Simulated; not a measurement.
Consider the ligand exchange at a Zn–O bond: `OC[O][Zn][Br]` + HCl → `[Cl][Zn][Br]` + `OCO`.

Isolated molecules relaxed with PBE0-D4/def2-TZVP; ΔE leaves out vibrations. CCSD(T)/CBS is the MP2 limit (def2-TZVPP, def2-QZVPP) plus CCSD(T) − MP2 in def2-TZVPP, frozen cores. This one scheme is used for every species. Functionals use def2-TZVPP. For Br outer-core shells are correlated without core-valence functions, which leaves a few kJ/mol of doubt a bond. Scalar relativity is left out up to krypton. One conformer a species, not always the lowest. Close contacts that the SMILES don't draw, and that count in the energies: Zn···O 2.23 Å in `OC[O][Zn][Br]`.

`OC[O][Zn][Br]`:

```xyz
8

O    -0.670    0.143   -0.707
C     0.562   -0.639   -0.625
O     0.920   -0.652    0.682
Zn   -0.314    0.451    1.474
Br   -1.498    1.725    2.879
H    -0.642    0.777   -1.429
H     0.330   -1.644   -1.002
H     1.313   -0.161   -1.272
```

HCl:

Cartesian coordinates in Å:
```
Cl -0.142 -0.618 -0.084
H 0.142 0.618 0.084
```

`[Cl][Zn][Br]`:

Z-matrix (Å, degrees):
```
Zn
Cl 1 2.087
Br 1 2.221 2 180.0
```

`OCO`:

Cartesian coordinates in Å:
```
O 0.554 -0.992 -0.442
C 0.255 0.317 -0.056
O -1.003 0.434 0.539
H 0.562 -1.539 0.349
H 0.333 0.912 -0.971
H 0.962 0.697 0.689
H -1.663 0.171 -0.109
```

CCSD(T)/CBS gives -18.1 kcal/mol.

Another level gave -19.8 kcal/mol. Which?
A. B2PLYP/def2-TZVPP
B. PBE0-D4/def2-TZVPP
C. r2SCAN-D4/def2-TZVPP
D. CCSD(T)/def2-TZVPP

B. PBE0-D4 -19.8, B2PLYP -18.7, r2SCAN-D4 -17.7, CCSD(T)/def2-TZVPP -16.5 kcal/mol.

Largest T1 diagnostic among the species: 0.013.

From PBE to PBE0 (25 % exact exchange), in def2-TZVPP and without D4, ΔE moves by −1.3 kcal/mol. In def2-TZVPP, CCSD(T) changes the Hartree–Fock value by +6.8 kcal/mol (the triples alone add +1.0 kcal/mol) and MP2 changes it by +6.2 kcal/mol.

CCSD(T)/CBS has its own doubt, a few kJ/mol and more with outer-core shells, so smaller differences from it don't rank the levels.

Wall-clock times of runs on species here (2 to 8 atoms): PBE0-D4/def2-TZVPP single point (4 runs), 0.2 to 6 s each on 2 to 4 threads; r2SCAN-D4/def2-TZVPP single point (4 runs), 0.6 to 8 s each on 2 to 4 threads; CCSD(T)/def2-TZVPP single point (2 runs), 0.25 to 12 s each on 2 threads; PBE0-D4/def2-TZVP vibrational analysis (3 runs), 1.5 s to 3.6 min each on 2 to 4 threads. They ran on various AMD EPYC and Arm Neoverse processors (where recorded). Some hosts were shared, and the program was a development build.
